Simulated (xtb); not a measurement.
xtb was given this input:
```
$ xtb mol.xyz --gfn 2 --chrg 1 --opt vtight --json

# file mol.xyz
5

O      0.11686742    -0.05093483     0.81509097
C      0.17663144    -0.02652790    -0.34391078
H      0.18371359     0.85181327    -1.00103339
H      0.12079565    -0.99537017    -0.96609351
H     -0.47703826     0.29372093     1.44457877
```

What does this run give for the total energy at the end of the optimisation, HOMO-LUMO gap?


```yaml
total_energy_at_the_end_of_the_optimisation: -7.1906 Eh
HOMO-LUMO gap: 3.86 eV
```
